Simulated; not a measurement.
Basis sets compared for `c1c[se]c(-c2ccc(-c3ccc(-c4ccc(-c5ccc[se]5)[se]4)[se]3)[se]2)c1`. Charge 0, multiplicity 1. Geometry PBE-D4/def2-SVP. The program on 2 threads of AMD EPYC 7R13 on a shared host and a share (18 GiB) of an NVIDIA H100 80GB HBM3; times are rough, and most runs start from earlier orbitals.

```xyz
37

C     0.007   -7.494    5.182
C     1.368   -7.364    5.370
Se    2.041   -5.868    4.475
C     0.277   -5.518    3.872
C    -0.044   -4.393    3.029
C    -1.296   -4.030    2.530
C    -1.329   -2.871    1.721
C    -0.108   -2.226    1.517
C     0.175   -1.044    0.755
C     1.394   -0.397    0.552
C     1.356    0.762   -0.257
C     0.104    1.123   -0.757
C    -0.254    2.230   -1.594
C    -1.509    2.585   -2.091
C    -1.553    3.744   -2.900
C    -0.338    4.396   -3.107
C    -0.066    5.583   -3.873
C     1.146    6.234   -4.083
C     1.090    7.401   -4.900
C    -0.166    7.724   -5.370
Se   -1.456    6.505   -4.782
Se    1.048    3.476   -2.193
Se   -1.206   -0.117   -0.162
Se    1.266   -3.160    2.435
C    -0.590   -6.491    4.366
H    -0.570   -8.316    5.631
H     2.035   -8.010    5.954
H    -2.199   -4.614    2.756
H    -2.261   -2.492    1.274
H     2.328   -0.772    0.998
H     2.258    1.351   -0.484
H    -2.408    1.992   -1.862
H    -2.489    4.114   -3.345
H     2.085    5.864   -3.644
H     1.980    8.002   -5.140
H    -0.450    8.569   -6.009
H    -1.665   -6.479    4.137
```

Single mean-field runs in def2-SVP, def2-TZVP are fitted with def2-universal-jkfit.

Binding counts from free atoms (C triplet, Se triplet, H doublet) in the same basis, without a counterpoise term.

| level | functions | energy (Eh) | HOMO (eV) | LUMO (eV) | binding per atom (eV) | wall time |
| --- | --- | --- | --- | --- | --- | --- |
| PBE-D4/def2-SVP | 500 | -12772.3876 | -4.43 | -2.94 | 5.32 | 3.7 s |
| PBE0-D4/def2-SVP | 500 | -12772.7971 | -5.19 | -2.48 | 5.17 | 4.2 s |

(1) Estimate the rows for PBE-D4/def2-TZVP (with forces), PBE0-D4/def2-TZVP.

Results:

(1) 
```tsv
level	functions	energy (Eh)	HOMO (eV)	LUMO (eV)	binding per atom (eV)	wall time
PBE-D4/def2-TZVP (with forces)	932	-12774.6622	-4.49	-3.04	5.24	8 s
PBE0-D4/def2-TZVP	932	-12775.0675	-5.19	-2.53	5.09	6 s
```
